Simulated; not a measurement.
All-electron atom: Rf7+ in [Rn] 5f11 (the NIST ground configuration).

Method: scalar-relativistic Kohn-Sham, PBE, spin-unpolarised, spherical densities, finite nucleus; Fermi nuclear charge, rms radius 5.95 fm (estimated from 0.836 A^(1/3) + 0.57 fm); computed with a radial shooting solver on a logarithmic mesh with Libxc functionals.

Energy parts (eV):
total: -1046241.01
kinetic: 1308640.70
electron-nucleus: -2710310.15
Hartree: 371442.69
exchange-correlation: -16014.25

Orbitals (lengths in bohr, moments of r in powers of bohr; r(90%) holds 90 % of the orbital's charge):
orbital,occ.,eigenvalue (eV),<r^4>,r(90%),<r^2>
1s,2,-157750.5,9.865e-08,0.0211,0.0001812
2s,2,-31085.39,0.00001262,0.0742,0.002660
2p,6,-24518.28,0.00001338,0.0752,0.002577
3s,2,-8225.397,0.0004447,0.180,0.01713
3p,6,-6450.603,0.0005948,0.194,0.01949
3d,10,-5196.644,0.0004697,0.183,0.01645
4s,2,-2318.887,0.008477,0.374,0.07715
4p,6,-1742.258,0.01273,0.414,0.09382
4d,10,-1264.239,0.01554,0.437,0.1012
4f,14,-793.7347,0.01507,0.435,0.09394
5s,2,-629.0865,0.1313,0.738,0.3074
5p,6,-441.1605,0.2263,0.846,0.4004
5d,10,-272.9509,0.4075,0.984,0.5255
5f,11,-117.0275,1.293,1.32,0.8719
6s,2,-172.2884,2.455,1.54,1.328
6p,6,-122.5770,5.254,1.86,1.934

The highest occupied level is 5f at -117.03 eV. For comparison, the ionisation energy in NIST's Atomic Spectra Database is 119 eV (theoretical). In exact Kohn-Sham theory the highest level is minus the ionisation energy, but local and semilocal functionals leave it too shallow, through self-interaction and a potential that decays too fast; potentials with the right tail come closer. Summed over all electrons, <r^2> = 35.50 bohr^2, which gives a Langevin (diamagnetic) susceptibility term of -28.1 x 10^-6 cm^3/mol.

Beside tabulated values, note that spin-unpolarised runs miss the spin-polarisation part of the exchange energy of open shells, and scalar-relativistic runs lack spin-orbit coupling.

Run time: the run behind this took 0.22 s of wall time on one thread (processor not recorded).
